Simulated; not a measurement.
Results of a calculation; reference values are marked as such.
Question: These are the eigenvalues of the occupied orbitals of an atom or ion with whole-number occupations (hartree). Level of theory: scalar-relativistic Kohn-Sham, BLYP, spin-polarised, spherical densities, finite nucleus; Fermi nuclear charge, rms radius of each element as measured or else 0.836 A^(1/3) + 0.57 fm (a radial shooting solver on a logarithmic mesh with Libxc functionals).

1s up: -3826.760
1s down: -3826.760
2s up: -703.4363
2s down: -703.4362
2p up: -593.0744
2p down: -593.0742
3s up: -174.5557
3s down: -174.5556
3p up: -143.5350
3p down: -143.5349
3d up: -114.6774
3d down: -114.6773
4s up: -42.87553
4s down: -42.87532
4p up: -32.72054
4p down: -32.72031
4d up: -21.84881
4d down: -21.84856
4f up: -10.09745
4f down: -10.09719
5s up: -8.98377
5s down: -8.98322
5p up: -5.94852
5p down: -5.94798
5d up: -2.62575
5d down: -2.62489
6s up: -1.36844
6s down: -1.36605
6p up: -0.68972
6p down: -0.68789
7p up: -0.07623

Which element is it, and in what charge state? The configuration may be excited. Open shells, if any, are filled with parallel spins first.

Answer: Z = 88, radium, charge 0: Ra in [Rn] 7p2. The list shows which subshells hold electrons but not how many an open one holds; the 1s level, -3826.8 hartree, gives Z - s = 87.5 by -(Z - s)^2/2, which with screening and relativity narrows Z to a few neighbours, and the depths of the outer levels then fix element, charge and occupations together.

Cost: the calculation behind this took 0.35 s on one thread (processor not recorded).
